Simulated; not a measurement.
Reactions of C2H7AlBF, SMILES `CB(F)[CH2][AlH2]`.

Program: an electronic-structure code. Geometries: PBE0-D4/def2-TZVP. ΔE: electronic, gas phase. CCSD(T)/CBS adds triple-zeta CCSD(T) − MP2 to the extrapolated MP2 energy (def2 sets, frozen cores). This one scheme is used for every species, atoms too. For atomizations the MP2-based limit and the directly extrapolated one differ by several kJ/mol either way, and by 10 to 25 for some Ge, Se and Sn compounds, so smaller differences from it don't rank the levels. Open shells (•) are unrestricted, without spin–orbit coupling. Spin–orbit coupling would lower the free atoms: a little for Al, B, C, F. Elements past krypton have def2 core potentials. Bonds to Ge, I, Se are less sure, by a few kJ/mol each and by 10 to 20 or more in all where they break to atoms, as the def2 sets lack core-valence functions. Scalar relativity is left out up to krypton. Each species was taken in one conformer, which may not be the lowest. Close contacts that the SMILES don't draw, and that count in the energies: Al···F 2.01 Å in `CB(F)[NH][AlH2]`; Se···Al 2.70 Å in `[AlH2][CH2][SiH2][SeH]`.

(1) Order these by ΔE at CCSD(T)/CBS, lowest first. (Best estimate.)
A. `CB(F)[CH2][AlH2]` + H₂O → `CB(O)F` + `[CH3][AlH2]`
B. `CB(F)[CH2][AlH2]` + `O[SiH2][SiH2][SeH]` → `CB(F)[SiH2]O` + `[AlH2][CH2][SiH2][SeH]`
C. `CB(F)[CH2][AlH2]` → `C[CH]([AlH2])BF`
D. `CB(F)[CH2][AlH2]` + `[CH3][AlH][GeH3]` → `CB[CH2][AlH2]` + `[CH3][Al]([F])[GeH3]`
E. `CB(F)[CH2][AlH2]` → Al• + B• + 2 C• + F• + 7 H•
F. `CB(F)[CH2][AlH2]` + HI → `[AlH2][I]` + `CB(C)F`
G. `CB(F)[CH2][AlH2]` + `[NH2][AlH2]` → `CB(F)[NH][AlH2]` + `[CH3][AlH2]`
H. `CB(F)[CH2][AlH2]` + `CCOC#N` → `CCOB(C)F` + `N#C[CH2][AlH2]`

Largest T1 diagnostic: 0.018, for Al•.

Answers

(1) H (-185.3 kJ/mol), F (-138.8 kJ/mol), A (-109.8 kJ/mol), G (-87.1 kJ/mol), D (-51.9 kJ/mol), B (+16.1 kJ/mol), C (+70.0 kJ/mol), E (+4454.1 kJ/mol).

Wall times of runs on species here (2 to 14 atoms): PBE0-D4/def2-TZVP relaxation (19 runs), 0.8 to 63 s each on 2 to 4 threads, plus one NVIDIA H100 GPU for one of the runs; PBE0-D4/def2-TZVP vibrational analysis (15 runs), 0.8 s to 3.2 min each on 2 to 4 threads. They ran on various AMD EPYC, Arm Neoverse and Intel Xeon processors (where recorded). Some hosts and some GPUs were shared, so the times are rough. The program was a development build.
